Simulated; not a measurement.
Ra16+, configuration [Xe] 4f14 5d4.

All-electron calculation, Dirac Kohn-Sham, exchange-only PBE, spin-unpolarised, spherical densities, finite nucleus; open shells fill j = l - 1/2 first; Fermi nuclear charge, rms radius 5.7211 fm. Program: a radial shooting solver on a logarithmic mesh with Libxc functionals.

Energy parts (eV):
total: -678964.36
kinetic: 812983.13
electron-nucleus: -1714095.42
Hartree: 233721.93
exchange: -11574.00

Orbitals (lengths in bohr, moments of r in powers of bohr; <r^-3> diverges for s and p1/2; r(90%) holds 90 % of the orbital's charge):
| orbital | occ. | eigenvalue (eV) | <r^-3> | <r^2> | r(90%) | <r^4> |
|---|---|---|---|---|---|---|
| 1s1/2 | 2 | -104213.1 | - | 0.0002965 | 0.0269 | 2.478e-07 |
| 2s1/2 | 2 | -19387.17 | - | 0.004398 | 0.0953 | 0.00003436 |
| 2p1/2 | 2 | -18692.94 | - | 0.003055 | 0.0829 | 0.00001987 |
| 2p3/2 | 4 | -15617.47 | 30090 | 0.004226 | 0.0957 | 0.00003507 |
| 3s1/2 | 2 | -5036.416 | - | 0.02843 | 0.232 | 0.001226 |
| 3p1/2 | 2 | -4718.304 | - | 0.02563 | 0.224 | 0.001047 |
| 3p3/2 | 4 | -4017.735 | 7326 | 0.03182 | 0.248 | 0.001585 |
| 3d3/2 | 4 | -3500.878 | 1298 | 0.02401 | 0.222 | 0.001016 |
| 3d5/2 | 6 | -3355.470 | 1024 | 0.02567 | 0.229 | 0.001147 |
| 4s1/2 | 2 | -1460.298 | - | 0.1331 | 0.492 | 0.02542 |
| 4p1/2 | 2 | -1318.304 | - | 0.1334 | 0.496 | 0.02614 |
| 4p3/2 | 4 | -1139.136 | 1891 | 0.1619 | 0.546 | 0.03827 |
| 4d3/2 | 4 | -909.1741 | 311.0 | 0.1631 | 0.558 | 0.04118 |
| 4d5/2 | 6 | -875.7473 | 239.3 | 0.1723 | 0.573 | 0.04584 |
| 4f5/2 | 6 | -574.5010 | 57.31 | 0.1702 | 0.593 | 0.05211 |
| 4f7/2 | 8 | -566.0999 | 53.96 | 0.1749 | 0.601 | 0.05485 |
| 5s1/2 | 2 | -525.5782 | - | 0.5630 | 0.999 | 0.4382 |
| 5p1/2 | 2 | -470.6402 | - | 0.6080 | 1.04 | 0.5170 |
| 5p3/2 | 4 | -426.6146 | 471.5 | 0.7195 | 1.13 | 0.7196 |
| 5d3/2 | 4 | -342.5467 | 68.84 | 0.8599 | 1.25 | 1.052 |
| 5d5/2 | 0 | -335.1879 | 53.31 | 0.8978 | 1.28 | 1.144 |
| 6s1/2 | 0 | -262.8251 | - | 1.898 | 1.81 | 4.796 |
| 6p1/2 | 0 | -240.5397 | - | 2.092 | 1.90 | 5.849 |
| 6p3/2 | 0 | -225.3123 | 167.5 | 2.372 | 2.02 | 7.492 |

The highest occupied level is 5d3/2 at -342.55 eV. The electron density at the nucleus is 4.434e+06 e/bohr^3. The density falls to 0.001 e/bohr^3 at r = 1.95 bohr. For comparison, the ionisation energy in NIST's Atomic Spectra Database is 356 eV (theoretical). In exact Kohn-Sham theory the highest level is minus the ionisation energy, but local and semilocal functionals leave it too shallow, through self-interaction and a potential that decays too fast; potentials with the right tail come closer.

Beside tabulated values, note that spin-unpolarised runs miss the spin-polarisation part of the exchange energy of open shells.

The run behind this needed 0.14 s of wall time on one thread (processor not recorded).
